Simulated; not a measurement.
Basis sets compared for La(NMe2)3 (C6H18LaN3). Total charge 0; singlet. Geometry PBE-D4/def2-SVP. The program on 2 threads of AMD EPYC 7R13 on a shared host and a share (18 GiB) of an NVIDIA H100 80GB HBM3; times are rough, and most runs start from earlier orbitals.

```xyz
28

La   -0.672    0.193    0.321
N    -1.055   -1.918   -0.576
C    -1.683   -1.975   -1.877
C    -0.727   -3.234   -0.080
H    -1.034   -2.443   -2.665
H    -1.936   -0.952   -2.248
H    -2.642   -2.558   -1.880
H    -0.236   -3.175    0.917
H    -1.627   -3.894    0.037
H    -0.023   -3.791   -0.753
N     0.828    0.223    2.098
C     0.904   -0.970    2.911
C     1.771    1.230    2.527
H     1.910   -1.466    2.881
H     0.168   -1.738    2.569
H     0.682   -0.782    3.995
H     1.707    2.138    1.888
H     1.602    1.563    3.586
H     2.835    0.879    2.481
N    -0.296    1.849   -1.269
C    -0.502    1.849   -2.699
C     0.296    3.084   -0.810
H    -1.192    2.665   -3.042
H    -0.944    0.886   -3.039
H     0.449    1.988   -3.276
H     0.452    3.069    0.296
H     1.300    3.293   -1.264
H    -0.336    3.986   -1.027
```

In the def2 sets La takes a core potential; there is no spin–orbit coupling. Single mean-field runs in def2-TZVP are fitted with def2-universal-jkfit.

| level | functions | energy (Eh) | HOMO (eV) | LUMO (eV) | wall time |
| --- | --- | --- | --- | --- | --- |
| PBE-D4/def2-SVP | 248 | -434.5591 | -4.02 | -1.81 | 2.8 s |
| PBE0-D4/def2-SVP | 248 | -434.5878 | -5.19 | -1.24 | 2.9 s |

Problem. Estimate the rows for PBE-D4/def2-TZVP (with forces), PBE0-D4/def2-TZVP.

Solution. 
```tsv
level	functions	energy (Eh)	HOMO (eV)	LUMO (eV)	wall time
PBE-D4/def2-TZVP (with forces)	427	-435.0024	-4.17	-1.91	3.7 s
PBE0-D4/def2-TZVP	427	-435.0214	-5.31	-1.31	3 s
```
